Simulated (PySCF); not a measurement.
# Ho(CH3)3 at several levels of theory

Computed with PySCF 2.14.0 (density fitting, no spin-orbit coupling) at the geometry relaxed with PBE0:

```xyz
13
Ho(CH3)3 (singlet in the valence; each metal's 4f electrons, 10 of them, lie in its core potential, out of spins and levels)
Ho    0.0000    0.0000   -0.8005
C     2.2105   -0.0030    0.0073
H     2.9839    0.2978   -0.7272
H     2.3066    0.7054    0.8535
H     2.5159   -0.9946    0.3936
C    -1.1026    1.9158    0.0073
H    -1.7499    2.4353   -0.7272
H    -1.7642    1.6449    0.8535
H    -0.3965    2.6761    0.3936
C    -1.1079   -1.9128    0.0073
H    -1.2340   -2.7331   -0.7272
H    -0.5424   -2.3502    0.8535
H    -2.1193   -1.6815    0.3936
```

```
    level                                                 basis    state  HOMO (eV)  gap (eV)  charge on Ho1 (e)  population of f-type functions on Ho1 (polarisation alone where 4f lies in the core)  dipole about the centre of mass (D)  largest force component (eV/Å)
     PBE0     Ho lcecp-1-SVP with ECP56, C def2-SVP, H def2-SVP  singlet      -6.22      4.56               1.08                                                                                  0.03                                 4.14                            0.01
CAM-B3LYP                                              the same  singlet      -7.56      6.52               1.03                                                                                  0.03                                 4.30                            0.09
     PBE0  Ho lcecp-1-TZVP with ECP56, C def2-TZVP, H def2-TZVP  singlet      -6.31      4.58               1.50                                                                                  0.03                                 4.33                            0.29
```

In the lcecp rows the 4f levels are missing from HOMO and gap, and the state counts the valence alone.

Charges are Mulliken's, which hang on the basis. The relaxation used the grid (50, 194), these runs (75, 302) or, all-electron (x2c bases, spin-free X2C Hamiltonian), (99, 590).

(1) What does M06-L with Ho lcecp-1-SVP with ECP56, C def2-SVP, H def2-SVP give here?

No frequency check is given that shows the relaxed geometry to be a minimum, and it was reached by following one of several unstable modes of a saddle point. An lcecp potential fixes the number of 4f electrons, so in runs with it no electron can move into or out of that shell.

## Answers

(1) state singlet, HOMO (eV) -5.13, gap (eV) 3.73, charge on Ho1 (e) 1.24, population of f-type functions on Ho1 (polarisation alone where 4f lies in the core) 0.02, dipole about the centre of mass (D) 4.42, largest force component (eV/Å) 0.09. Time: 26 s on 2 threads of Arm Neoverse V1 (shared host), from an already converged density.
